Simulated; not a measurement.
Input: A basis named .json is the Basis Set Exchange file of that set.

Input:
```yaml
crystal:
  periodic: [false, false, false]
  atoms:
    - {symbol: Ba, position_ang: [-0.00000000, -0.00000000, -0.60464707]}
    - {symbol: Cl, position_ang: [0.00000000, 0.00000000, 1.99177858]}
basis:
  gaussian:
    orbitals: def2-TZVPPD.json
    fitting: {mean_field: def2-universal-jkfit, correlation: def2-TZVPPD-RIFIT.json}
total_charge: 1
magnetization: {spin_polarized: false}
correlation: {method: mp2, electrons: outside_noble_gas}
```

**Question.** What final total energy does it print?

**Answer.** -484.75037 Eh (RI-MP2/def2-TZVPPD). The basis has 91 functions.
